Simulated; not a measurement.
Reactions of C$_{3}$H$_{8}$BCl, SMILES `CBCCCl`.

Program: an electronic-structure code. Geometries: PBE0-D4/def2-TZVP. ΔE: electronic, gas phase. CCSD(T)/CBS adds triple-zeta CCSD(T) − MP2 to the extrapolated MP2 energy (def2 sets, frozen cores). This one scheme is used for every species. DFT in def2-TZVPP. B3LYP here is the variant with VWN-RPA as its local correlation; programs differ in this. Triplets are unrestricted, without spin–orbit coupling. def2 core potentials past Kr. For Ge, In outer-core shells are correlated without core-valence functions, which leaves a few kJ/mol of doubt a bond. Scalar relativity is left out up to krypton. One conformer a species, not always the lowest. Close contacts that the SMILES don't draw, and that count in the energies: Cl···B 2.09 Å in `BC(C)(C)Cl`; S···B 2.12 Å in `CB[SiH](C)S`; H···Al 2.01 Å in `[AlH2][SiH2][SiH2][SiH3]`.

```csv
reaction,B3LYP-D4 (kJ/mol),PBE0-D4 (kJ/mol),CCSD(T)/CBS(def2) (kJ/mol)
`CBCCCl` → `BCCCCl`,54,55,51
`CBCCCl` + `[CH3][InH2]` → `[CH3][InH][CH2]Cl` + `CBC`,-17,-14,-25
`CBCCCl` → `BC(C)(C)Cl`,27,23,23
`CBCCCl` + H₂ → `BC` + `CCCl`,-15,-12,-13
`CBCCCl` → `BCCCl` + `[CH2]` (triplet),481,489,488
`CBCCCl` + `CCCCCO` → `OBCCCl` + `CCCCCC`,-176,-173,-180
`CBCCCl` + H–F → `CBCCF` + HCl,14,19,25
`CBCCCl` + `[BH2][GeH2][SiH2]C` → `BBCCCl` + `C[SiH2][GeH2][CH3]`,21,24,27
`CBCCCl` + `C[SiH](S)CCl` → `CB[SiH](C)S` + `ClCCCCl`,63,45,59
`CBCCCl` + `[AlH2][SiH2][SiH2][SiH3]` → `CB[SiH2][SiH2][AlH2]` + `[SiH3]CCCl`,40,47,40
```

Largest T1 diagnostic: 0.014, for `[AlH2][SiH2][SiH2][SiH3]`.

Wall times of runs on species here (2 to 20 atoms): PBE0-D4/def2-TZVPP single point (26 runs), 0.05 to 6 s each on 2 to 4 threads, plus one NVIDIA H100 GPU for 3 of the runs; PBE0-D4/def2-TZVP vibrational analysis (16 runs), 0.15 s to 5.3 min each on 2 to 4 threads. They ran on various AMD EPYC, Arm Neoverse and Intel Xeon processors (where recorded). Some hosts and some GPUs were shared, and the program was a development build.
